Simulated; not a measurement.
A set of 12 reactions (redistribution), with CCSD(T)/CBS values in kJ/mol:

```
                                                                                       reaction      ΔE
               `[CH3][Al]([CH3])[SeH]` + `OB(F)[SiH3]` → `[CH3][Al]([OH])[SeH]` + `CB(F)[SiH3]`     2.3
`[CH3][Al]([OH])[O][SiH3]` + `C[SiH2][SiH2]O` → `[CH3][Al]([CH3])[OH]` + `O[SiH2][SiH2]O[SiH3]`    66.4
                                 `[AlH2][Cl]` + `C=C[SiH2]C=N` → `N=[CH][AlH2]` + `C=C[SiH2]Cl`    70.1
                                              `B[AsH2]` + `[SiH3]CBS` → `BCBS` + `[SiH3][AsH2]`   -12.3
                      `OB(O[SiH3])O[SiH3]` + `CC[SiH2]Br` → `CCB(O)O[SiH3]` + `[SiH3]O[SiH2]Br`    -4.3
                            `OB(O[SiH3])O[SiH3]` + `F[Si]Br` → `OB(F)O[SiH3]` + `[SiH3]O[Si]Br`   -13.3
                        `C[Si](O)([SiH3])Cl` + `CS[SiH2]S` → `[SiH3]S[SiH2]S` + `C[Si](C)(O)Cl`  -129.4
            `ClB(Cl)Br` + `[CH3][In]([NH2])[GeH3]` → `Cl[B](Cl)[GeH3]` + `[CH3][In]([NH2])[Br]`   -24.1
                                  `ClB(Cl)Br` + `C[SiH2]S[SiH3]` → `ClBBr` + `C[SiH2]S[SiH2]Cl`   -25.8
                                `[SeH][SiH]1C[SiH2]1` + `BBCl` → `ClB[SiH]1C[SiH2]1` + `B[SeH]`   -46.3
                                 `N#[C][GeH3]` + `BN[SiH](F)F` → `B[NH][GeH3]` + `N#C[SiH](F)F`    60.8
                          `O[SiH2]B(O)F` + `C=[C](O)[AlH2]` → `C=[C]([AlH2])[SiH2]O` + `OB(O)F`  -233.5
```

Calculated with an electronic-structure code (gas phase, PBE0-D4/def2-TZVP geometries, no zero-point term in ΔE). CCSD(T)/CBS adds triple-zeta CCSD(T) − MP2 to the extrapolated MP2 energy (def2 sets, frozen cores). This one scheme is used for every species. Functionals use def2-TZVPP. B3LYP here is the variant with VWN-RPA as its local correlation; programs differ in this. def2 core potentials past Kr. For As, Br, Ge, In, Se outer-core shells are correlated without core-valence functions, which leaves a few kJ/mol of doubt a bond. Scalar relativity is left out up to krypton. One conformer a species, not always the lowest.

Task: Give the mean, mean absolute and largest difference (level minus CCSD(T)/CBS, kJ/mol) for: r2SCAN-D4, PBE0-D4, B3LYP-D4, ωB97X-V, ωB97M-V, r2SCAN, PBE0, B3LYP, MP2/def2-TZVPP, SCS-MP2/def2-TZVPP, CCSD/def2-TZVPP, CCSD(T)/def2-TZVPP, SCS-MP2/def2-QZVPP, CCSD/CBS(def2). (An estimate is asked.)

Result: Computed: 
```tsv
level	mean	mean absolute	largest
r2SCAN-D4	1.9	3.4	11.0
PBE0-D4	3.3	4.5	14.9
B3LYP-D4	1.9	3.3	11.3
ωB97X-V	2.4	3.4	13.7
ωB97M-V	1.0	2.8	4.7
r2SCAN	2.0	3.6	11.9
PBE0	3.7	5.1	18.0
B3LYP	2.7	4.2	17.0
MP2/def2-TZVPP	-1.2	4.2	-12.1
SCS-MP2/def2-TZVPP	-0.7	3.0	-7.1
CCSD/def2-TZVPP	0.4	1.5	-3.5
CCSD(T)/def2-TZVPP	0.4	2.0	-4.4
SCS-MP2/def2-QZVPP	-1.0	2.7	-7.3
CCSD/CBS(def2)	0.0	1.7	7.4
```

The largest T1 diagnostic in the set is 0.015, for `ClB[SiH]1C[SiH2]1` (customary mark 0.02).

CCSD(T)/CBS is a level of theory with its own doubt, and the functionals carry their triple-zeta basis error, so these figures describe this set and don't rank the functionals.

Wall-clock times of runs on species here (3 to 15 atoms): PBE0-D4/def2-TZVPP single point (46 runs), 0.5 to 22 s each on 2 to 4 threads, plus one NVIDIA H100 GPU for 3 of the runs; r2SCAN-D4/def2-TZVPP single point (46 runs), 1.2 to 30 s each on 2 to 4 threads, plus one NVIDIA H100 GPU for 3 of the runs; B97M-V/def2-TZVPP single point (39 runs), 1.6 to 24 s each on 2 to 4 threads, plus one NVIDIA H100 GPU for one of the runs; MP2/def2-QZVPP single point (42 runs), 2.6 to 56 s each on 2 to 4 threads, plus one NVIDIA H100 GPU for 4 of the runs; CCSD(T)/def2-TZVPP single point (46 runs), 0.85 s to 7.6 min each on 2 to 4 threads, plus one NVIDIA H100 GPU for 6 of the runs; PBE0-D4/def2-TZVP vibrational analysis (39 runs), 2.9 s to 5.5 min each on 2 to 4 threads, plus one NVIDIA H100 GPU for 2 of the runs. They ran on various AMD EPYC, Arm Neoverse and Intel Xeon processors (where recorded). Some hosts and some GPUs were shared, and the program was a development build.
